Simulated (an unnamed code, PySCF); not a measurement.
C2H6F2Si, SMILES C[C@@H](F)[SiH2]F. Atoms are numbered in the order given.

```xyz
11

C     -1.9555     0.4982     0.4884
C     -0.7877     0.1022    -0.3997
F     -0.4199     1.1968    -1.1914
Si     0.7409    -0.4137     0.5876
F      1.8875    -0.9659    -0.4282
H     -2.3094    -0.3667     1.0718
H     -2.7916     0.8678    -0.1251
H     -1.6682     1.2981     1.1897
H     -1.0939    -0.7107    -1.0839
H      1.2804     0.7643     1.3137
H      0.3889    -1.5171     1.5227
```
Charge 0, spin multiplicity 1.

Geometry: ωB97X-D3(BJ)/def2-SVP. The structure was generated by enumeration; whether it is a known compound was not checked. Other conformers were not sampled.

Two levels are set side by side: PBE-D3(BJ)/def2-SVP (unnamed code) and ωB97X-D3(BJ)/def2-SVP (PySCF). Each level has its own optimised geometry; the coordinates shown are those of the second. Frequencies come from the Hessian of PySCF at each geometry. Differences are taken from unrounded values.

```json
[
 {"quantity": "mean bond length (Å)", "ωB97X-D3(BJ)": "1.382", "PBE-D3(BJ)": "1.392", "PBE-D3(BJ) minus ωB97X-D3(BJ)": "0.010"},
 {"quantity": "bond C1–C2 (Å)", "ωB97X-D3(BJ)": "1.520", "PBE-D3(BJ)": "1.521", "PBE-D3(BJ) minus ωB97X-D3(BJ)": "0.002"},
 {"quantity": "bond C2–F3 (Å)", "ωB97X-D3(BJ)": "1.400", "PBE-D3(BJ)": "1.408", "PBE-D3(BJ) minus ωB97X-D3(BJ)": "0.008"},
 {"quantity": "bond C2–Si4 (Å)", "ωB97X-D3(BJ)": "1.891", "PBE-D3(BJ)": "1.906", "PBE-D3(BJ) minus ωB97X-D3(BJ)": "0.015"},
 {"quantity": "bond Si4–F5 (Å)", "ωB97X-D3(BJ)": "1.628", "PBE-D3(BJ)": "1.641", "PBE-D3(BJ) minus ωB97X-D3(BJ)": "0.012"},
 {"quantity": "bond C1–H6 (Å)", "ωB97X-D3(BJ)": "1.102", "PBE-D3(BJ)": "1.109", "PBE-D3(BJ) minus ωB97X-D3(BJ)": "0.008"},
 {"quantity": "bond C1–H7 (Å)", "ωB97X-D3(BJ)": "1.101", "PBE-D3(BJ)": "1.109", "PBE-D3(BJ) minus ωB97X-D3(BJ)": "0.008"},
 {"quantity": "bond C1–H8 (Å)", "ωB97X-D3(BJ)": "1.102", "PBE-D3(BJ)": "1.109", "PBE-D3(BJ) minus ωB97X-D3(BJ)": "0.007"},
 {"quantity": "bond C2–H9 (Å)", "ωB97X-D3(BJ)": "1.106", "PBE-D3(BJ)": "1.116", "PBE-D3(BJ) minus ωB97X-D3(BJ)": "0.010"},
 {"quantity": "bond Si4–H10 (Å)", "ωB97X-D3(BJ)": "1.485", "PBE-D3(BJ)": "1.500", "PBE-D3(BJ) minus ωB97X-D3(BJ)": "0.015"},
 {"quantity": "bond Si4–H11 (Å)", "ωB97X-D3(BJ)": "1.489", "PBE-D3(BJ)": "1.503", "PBE-D3(BJ) minus ωB97X-D3(BJ)": "0.015"},
 {"quantity": "highest harmonic wavenumber (cm⁻¹)", "ωB97X-D3(BJ)": "3170", "PBE-D3(BJ)": "3068", "PBE-D3(BJ) minus ωB97X-D3(BJ)": "-102"},
 {"quantity": "mean harmonic wavenumber (cm⁻¹)", "ωB97X-D3(BJ)": "1278", "PBE-D3(BJ)": "1224", "PBE-D3(BJ) minus ωB97X-D3(BJ)": "-54"},
 {"quantity": "zero-point energy (kcal/mol)", "ωB97X-D3(BJ)": "49.32", "PBE-D3(BJ)": "47.24", "PBE-D3(BJ) minus ωB97X-D3(BJ)": "-2.08"}
]
```

GGA bonds tend to be longer and softer than those of functionals with exact exchange. Differences between two approximate levels are no errors against the true value.
